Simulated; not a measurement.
Values are calculated unless marked as measured or tabulated.
Species: the krypton ion Kr3+. Configuration: [Ar] 3d10 4s2 4p1 5p2 (not the ground configuration).

Code: a radial shooting solver on a logarithmic mesh with Libxc functionals. Model: non-relativistic Kohn-Sham, exchange-only r2SCAN, spin-polarised, spherical densities, point nucleus; open shells are filled with parallel spins first; meta-GGA in the generalised Kohn-Sham scheme.

Energy parts (eV):
| part | energy |
|---|---|
| total | -74753.808 |
| kinetic | 74753.809 |
| electron-nucleus | -177028.498 |
| Hartree | 30026.862 |
| exchange | -2505.981 |

Orbitals (lengths in bohr, moments of r in powers of bohr; <r^-3> diverges for s and p1/2; r(90%) holds 90 % of the orbital's charge):
orbital,occ.,eigenvalue (eV),<1/r>,<r^-3>,r(90%)
1s up,1,-13992.23,35.49,-,0.0756
1s down,1,-13991.99,35.49,-,0.0756
2s up,1,-1876.738,7.908,-,0.289
2s down,1,-1876.693,7.907,-,0.289
2p up,3,-1700.753,7.872,1390,0.263
2p down,3,-1700.569,7.871,1389,0.263
3s up,1,-316.1072,2.637,-,0.800
3s down,1,-315.8824,2.636,-,0.800
3p up,3,-252.5782,2.523,204.9,0.826
3p down,3,-252.2900,2.523,204.8,0.825
3d up,5,-139.3559,2.284,27.04,0.896
3d down,5,-138.9694,2.288,27.13,0.892
4s up,1,-69.7948,0.9288,-,2.06
4s down,1,-66.9766,0.9266,-,2.08
4p up,1,-53.4259,0.8378,26.91,2.30
4p down,0,-50.5130,0.8417,27.16,2.28
5p up,2,-20.8403,0.3639,5.803,4.99

The highest occupied level is 5p up at -20.840 eV. The configuration is held as typed, so some empty levels lie below it. The density falls to 0.001 e/bohr^3 at r = 4.91 bohr. Summed over all electrons, <r^2> = 42.36 bohr^2, which gives a Langevin (diamagnetic) susceptibility term of -33.5 x 10^-6 cm^3/mol.

Cost: the run behind this took 0.15 s on one thread (processor not recorded).
